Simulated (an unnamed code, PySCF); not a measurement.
C2H2F2, SMILES F/C=C/F.

The structure is a stationary point at TPSSh-D3(BJ)/def2-SVP.

Vertical ionisation energy (IE) and electron affinity (EA) in eV. Rows of orbital energies are one-electron estimates. Where ΔSCF, EOM or ADC give a negative EA the extra electron is unbound and the value depends on the basis.

```csv
level,IE,EA
"−ε(HOMO), −ε(LUMO), PBE0/def2-TZVPD (PySCF)",?,?
"−ε(HOMO), −ε(LUMO), PBE/def2-TZVPD (PySCF)",6.25,0.99
ADC(2)/aug-cc-pVDZ (PySCF),9.73,-0.91
"ΔSCF, ωB97X-V/def2-SVPD (unnamed code), final states of multiplicity 2 and 2",10.35,-2.39
"ΔSCF, PBE/def2-SVPD (unnamed code), final states of multiplicity 2 and 2",10.19,-1.95
```

Problem. Some entries are withheld; supply them. (An estimate is asked for; the answer gives what the named calculation found.)

Solution. 
- −ε(HOMO), −ε(LUMO), PBE0/def2-TZVPD (PySCF), IE: 7.59
- −ε(HOMO), −ε(LUMO), PBE0/def2-TZVPD (PySCF), EA: -0.02

Problem. What vertical singlet–triplet gap does ΔSCF give with ωB97X-V/def2-SVPD (unnamed code) and with PBE/def2-SVPD (unnamed code)? (Estimate from the structure and the level; the computed values follow.)

Solution. 4.35 and 4.29 eV (triplet above singlet where positive).

Problem. Give the lowest 1s main lines (those of the lightest heavy element) from CVS-ADC(2)-x/aug-cc-pVDZ (PySCF, non-relativistic), with pole strengths. (An estimate is asked for; the answer gives what the named calculation found.)

Solution. 294.9 eV (1.48), 294.9 eV (1.48).

Problem. Beyond the first one, list the lowest photoelectron lines from PySCF with ADC(2)/aug-cc-pVDZ with their pole strengths (two spins summed). (Estimate from the structure and the level; the computed values follow.)

Solution. 12.81 eV (1.76), 13.71 eV (1.74), 14.83 eV (1.73), 15.79 eV (1.73), 16.07 eV (1.76).
